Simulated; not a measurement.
InH2(SiH3) (InSiH5). Total charge 0; singlet. Geometry relaxed at PBE-D4/def2-TZVP.

```tsv
atom	x (Å)	y (Å)	z (Å)
In1	-0.801	0.153	1.205
H2	-0.889	-1.120	2.391
H3	-1.660	1.634	1.530
Si4	0.599	-0.129	-0.951
H5	0.068	0.683	-2.091
H6	0.681	-1.557	-1.398
H7	2.002	0.336	-0.686
```

In the def2 sets In takes a core potential; there is no spin–orbit coupling.

Task: Estimate the harmonic wavenumbers at RKS PBE-D4/def2-TZVP (unscaled). Is this a minimum?

Result: 25, 270, 275, 343, 475, 506, 585, 818, 902, 911, 1724, 1730, 2131, 2150, 2158 cm⁻¹. Yes, no mode is imaginary beyond noise. Zero-point energy 89.7 kJ/mol. It took 18 s on 4 threads of Arm Neoverse V2 on a shared host.
